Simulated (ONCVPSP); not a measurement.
# PBE ONCV dataset for zirconium, scalar-relativistic all-electron reference.

Input for ONCVPSP 4.0.1:

```
# ATOM AND REFERENCE CONFIGURATION
# atsym  z   nc   nv     iexc    psfile
  Zr 40.00    8    2        4      upf
#
#   n    l    f
    1    0    2.00
    2    0    2.00
    2    1    6.00
    3    0    2.00
    3    1    6.00
    3    2   10.00
    4    0    2.00
    4    1    6.00
    4    2    2.00
    5    0    2.00
#
# PSEUDOPOTENTIAL AND OPTIMIZATION
# lmax
    2
#
#   l,   rc,      ep,       ncon, nbas, qcut
    0    2.70    0.00    4    7    2.70
    1    2.65    0.09    4    7    3.60
    2    2.85    0.00    3    7    4.80
#
# LOCAL POTENTIAL
# lloc, lpopt,  rc(5),   dvloc0
    0    5    2.70    0.00
#
# VANDERBILT-KLEINMAN-BYLANDER PROJECTORs
# l, nproj, debl
    0    0    3.00
    1    2    1.10
    2    2    3.90
#
# MODEL CORE CHARGE
# icmod, fcfact, rcfact
    3    3.50    1.70
#
# LOG DERIVATIVE ANALYSIS
# epsh1, epsh2, depsh
   -2.00    5.00    0.02
#
# OUTPUT GRID
# rlmax, drl
    6.00    0.01
#
# TEST CONFIGURATIONS
# ncnf
    4
# nvcnf
#   n    l    f
    2
    4    2    2.00
    5    0    1.00
#
    2
    4    2    2.00
    5    0    0.00
#
    2
    4    2    1.00
    5    0    0.00
#
    3
    4    2    1.00
    5    0    2.00
    5    1    1.00
#
```

Command:

```bash
oncvpsp.x < Zr.dat > Zr.out
```

Resulting log (shortened: citation, most of the input echo, consistency checks and plot data are left out):

```
ONCVPSP  (Optimized Norm-Conservinng Vanderbilt PSeudopotential)
scalar-relativistic version 4.0.1

test_data: rc < rc(lloc) for l = 1.  Not allowed.
ERROR: test_data found   1 ERROR; stopping
```

The run stopped because the input breaks a rule of the program: no channel may have a smaller radius than the local channel.

The run took about 0.01 s on one core of a shared server CPU.
